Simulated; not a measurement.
`[SiH3][GaH][O][SbH2]` + `[CH3][AlH][SnH3]` → `[CH3][AlH][SnH2][SiH3]` + `[GaH2][O][SbH2]`  (formal exchange of groups at the Si–Ga bond)

Isolated molecules relaxed with PBE0-D4/def2-TZVP; ΔE leaves out vibrations. CCSD(T)/CBS is the MP2 limit (def2-TZVPP, def2-QZVPP) plus CCSD(T) − MP2 in def2-TZVPP, frozen cores. DFT in def2-TZVPP. Elements past krypton have def2 core potentials. For Ga, Sb, Sn outer-core shells are correlated without core-valence functions, which leaves a few kJ/mol of doubt a bond. Scalar relativity is left out up to krypton. One conformer a species, not always the lowest.

Task: Is it downhill or uphill in electronic energy at CCSD(T)/CBS, and by how much? (Estimate.)

Result: the program gave: Downhill: ΔE = -11.2 kJ/mol.

Task: What do these levels give: PBE-D4, ωB97X-V, B2PLYP, HF/def2-TZVPP, SCS-MP2/def2-TZVPP, HF/CBS(def2)? (An estimate is asked.)

Result: the program gave: PBE-D4 -6.2, ωB97X-V -9.9, B2PLYP -11.4, HF/def2-TZVPP -15.1, SCS-MP2/def2-TZVPP -13.1, HF/CBS(def2) -16.2 kJ/mol.

Largest T1 diagnostic among the species: 0.016.

Wall times of runs on species here (7 to 13 atoms): PBE-D4/def2-TZVPP single point (4 runs), 2.5 to 5.5 s each; CCSD(T)/def2-TZVPP single point (4 runs), 77 s to 5.9 min each. They ran on 2 to 4 threads of various Arm Neoverse and Intel Xeon processors. The hosts were shared with other jobs. The program was a development build.
